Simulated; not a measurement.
Caution: the unrestricted state is spin-contaminated.  The multiplicity was assumed; other spin states weren't computed.

B3LYP has the VWN-RPA correlation part, as in Gaussian. 

Cartesian coordinates (Å):
```xyz
13

Mn    -0.0001     0.0000     0.0000
Si     2.2796    -0.0033     1.1394
Si     1.1916     2.0583     1.2297
Si    -1.1380     1.9714     1.1466
Si    -2.3791    -0.0019     1.2320
Si    -1.1390    -1.9754     1.1421
Si     1.1904    -2.0643     1.2248
Si     2.3794     0.0020    -1.2321
Si     1.1392     1.9755    -1.1420
Si    -1.1903     2.0639    -1.2248
Si    -2.2799     0.0031    -1.1395
Si    -1.1918    -2.0583    -1.2296
Si     1.1379    -1.9710    -1.1465
```
Charge 0, spin multiplicity 2.

**Question.** Predict the charge on the central atom (Mulliken), highest occupied spin orbital, dipole moment and total energy from the program with B3LYP-D3(BJ)/def2-TZVP // r2SCAN-D4/def2-SVP.

**Answer.** 
| Property | Result |
|---|---|
| charge on the central atom (Mulliken) | 0.34 e |
| highest occupied spin orbital | -5.98 eV |
| dipole moment | 0.00 D |
| total energy | -4625.3707 Ha |
